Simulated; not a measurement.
Compare A (`O/C([SiH3])=C/S`) with its isomer B (`OC1(S)C[SiH2]1`).

Computed with an electronic-structure code on PBE0-D4/def2-TZVP structures; ΔE is electronic, products minus reactants. CCSD(T)/CBS is the MP2 limit (def2-TZVPP, def2-QZVPP) plus CCSD(T) − MP2 in def2-TZVPP, frozen cores. DFT in def2-TZVPP. B3LYP here is the variant with VWN-RPA as its local correlation; programs differ in this. One conformer a species, not always the lowest.

Which is lower in electronic energy at CCSD(T)/CBS, and by how much? (Estimate.)

The calculation gave: A, by 11.1 kcal/mol.

Give E(B) − E(A) in kcal/mol with HF/def2-TZVPP, CCSD(T)/def2-SVP, B3LYP, CCSD/def2-TZVPP, PBE0-D4, r2SCAN-D4, CCSD(T)/def2-TZVPP. (Best estimate.)

The calculation gave: HF/def2-TZVPP 18.2, CCSD(T)/def2-SVP 13.1, B3LYP 14.1, CCSD/def2-TZVPP 12.2, PBE0-D4 9.3, r2SCAN-D4 10.4, CCSD(T)/def2-TZVPP 12.0. None reverses the order clearly.

Does the order hold for the free energy at 298.15 K (harmonic terms from PBE0-D4)? (Estimate.)

The calculation gave: Yes: G(B) − G(A) = +13.1 kcal/mol, for one conformer each.

Largest T1 diagnostic: 0.013.

From BLYP to BHLYP (50 % exact exchange), in def2-TZVPP and without D4, E(B) − E(A) moves by −1.2 kcal/mol. At CCSD(T), def2-SVP lies +2.1 kcal/mol from the extrapolated value and def2-TZVPP +0.9 kcal/mol.

Wall times of runs on species here (11 atoms): PBE0-D4/def2-TZVPP single point (2 runs), 3.5 to 3.9 s each; r2SCAN-D4/def2-TZVPP single point (2 runs), 5 to 6.5 s each; PBE0-D4/def2-TZVP relaxation (2 runs), 29 to 43 s each; PBE0-D4/def2-TZVP vibrational analysis (2 runs), 2.8 to 3.1 min each. They ran on 4 threads of Arm Neoverse V1 or Arm Neoverse V2. The hosts were shared, so the times are rough. The program was a development build.
